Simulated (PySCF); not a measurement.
Someone meant to run WB97X/6-31G in PySCF on H3AsF2Si, singlet, at a GFN2-xTB geometry.

The PySCF input:
```python
from pyscf import gto, scf, dft

mol = gto.Mole()
mol.atom = '''
    Si   -0.930746   -0.047939    0.503909
    F    -1.612738    1.331836    0.044548
    F    -1.731821   -1.102310   -0.405199
    As    1.250443   -0.021578   -0.217325
    H    -1.431190   -0.271782    1.848013
    H     1.603350   -1.246231    0.579894
    H     1.694674    0.835495    0.934939
'''
mol.basis = '6-31g'
mol.charge = 0
mol.spin = 0
mol.verbose = 3
mol.build()

mf = dft.RKS(mol)
mf.xc = 'wb97x'
mf.omega = 0
mf.kernel()
```

Output, abridged:

```
converged SCF energy = -2822.15700569572
```

Task: What went wrong, and how is it mended?

Result: mf.omega = 0 was set on a range-separated functional. The run ends without an error, but with the wrong result: -2822.15701 Eh against -2726.44992 Eh for the correct input (-95.71 Eh). Mend: drop the line.
```diff
 mf.xc = 'wb97x'
-mf.omega = 0
 mf.kernel()
```
